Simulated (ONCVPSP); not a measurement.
## Ranking ONCV potentials for Th (Z = 90)

All share these settings but for the change named:

ONCVPSP 4.0.1 input, shortened (lines: element, Z, core and valence counts, functional; n l f; lmax; l rc ep ncon nbas qcut; lloc lpopt rc5 dvloc0; l nproj debl; icmod fcfact rcfact), PBE, scalar-relativistic:

```
  Th 90.00   13    4        4      upf
    1    0    2.00
    2    0    2.00
    2    1    6.00
    3    0    2.00
    3    1    6.00
    3    2   10.00
    4    0    2.00
    4    1    6.00
    4    2   10.00
    4    3   14.00
    5    0    2.00
    5    1    6.00
    5    2   10.00
    6    0    2.00
    6    1    6.00
    6    2    2.00
    7    0    1.00
    3
    0    2.90    0.00    4    8    3.60
    1    2.30    0.00    4    7    4.90
    2    2.95    0.00    4    9    2.70
    3    2.60    0.20    4    7    4.60
    4    5    2.15    2.00
    0    2    3.70
    1    3    1.40
    2    1    0.60
    3    2    0.80
    0    0.00    0.00
```

In the f channel the program set the typed energies aside and used -0.360, 0.440 Ha.

Cutoff: the first of the cutoffs (Ha) at which the residual kinetic energy of the hardest occupied pseudo-wave falls to 1 and 0.1 mHa per electron; the density cutoff is not measured.

The base gives 10 Ha.

Of 6 variants that were run, those that failed, showed a ghost or another fault, or gave nearly equal values are left out.

A variant can come out equal or close to the base.

Question: Rank these variants from softest to hardest (loose cutoff).
A. all radii scaled by about 1.20 (s 3.48, p 2.76, d 3.54, f 3.12 bohr); local potential polynomial inside 2.58 bohr (lpopt 5, dvloc0 2 Ha)
B. f: qcut 4.8
C. s: qcut 4.9; p: qcut 6.7; d: qcut 3.7; f: qcut 6.2

Answer: A (7 Ha), B (10 Ha), C (13 Ha).

Time and hardware: 4 timed runs behind this took 4.2 to 4.8 s of wall time each, on one thread (processor not recorded).
